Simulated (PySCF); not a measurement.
# `[H][Sn]([SiH3])([SiH3])[SiH3]`, H10Si3Sn: shieldings with and without spin–orbit coupling

Bonds: Sn1-Si3 2.568 Å, Sn1-Si7 2.569 Å, Sn1-Si11 2.570 Å. Sn1 carries H2; Si3 carries H4, H5, H6; Si7 carries H8, H9, H10; Si11 carries H12, H13, H14.

Level of theory for the GIAO shieldings: PBE0/pcSseg-1 (x2c-TZVPall-2c with s functions decontracted on Sn, pcSseg-1 with s functions decontracted on Si), no solvent, Gaussian nuclear model, structure from PBE0-D3(BJ)/def2-SVP (PySCF 2.14.0).

Equivalent atoms are averaged.

Isotropic shieldings, SFX2C-1e:
| atoms | σ (ppm) |
| --- | --- |
| Sn1 | 3148 |
| Si3/Si7/Si11 | 458.6 |
| H2 | 27.26 |
| H4/H5/H6/H8/H9/H10/H12/H13/H14 | 27.53 |

(1) Give the shieldings of the two-component calculation and the changes.

(2) How much does spin–orbit coupling lower the total energy, and what happens to the HOMO–LUMO gap?

Results:

(1) 
```
                         atoms  place against the nearest atom past Zn  spin change  σ, full (ppm)
                           Sn1                                  itself         +833           3980
                  Si3/Si7/Si11                                  bonded        +22.9          481.5
                            H2                                  bonded        +1.30          28.56
H4/H5/H6/H8/H9/H10/H12/H13/H14                            2 bonds away        -0.13          27.40
```

Spin change: spin–orbit X2C less spin-free X2C; at a heavy nucleus it also holds the spin-dependent field terms, which shield all compounds of the element alike (a few ppm at F already). Among H and C the largest spin change is at H2 (bonded): shielded by 1.30 ppm, so its chemical shift falls against a spin-free estimate.

(2) With screened-nuclear spin–orbit coupling the energy falls by 22.5 eV, nearly all of it in the cores of the heavy atoms; the gap goes from 7.29 to 7.21 eV.

Of two timed runs behind this (inputs of 14 atoms), the shorter needed 84 s of wall time and the longer 4.6 min, on one thread of Arm Neoverse V2. The hosts were shared with other jobs.
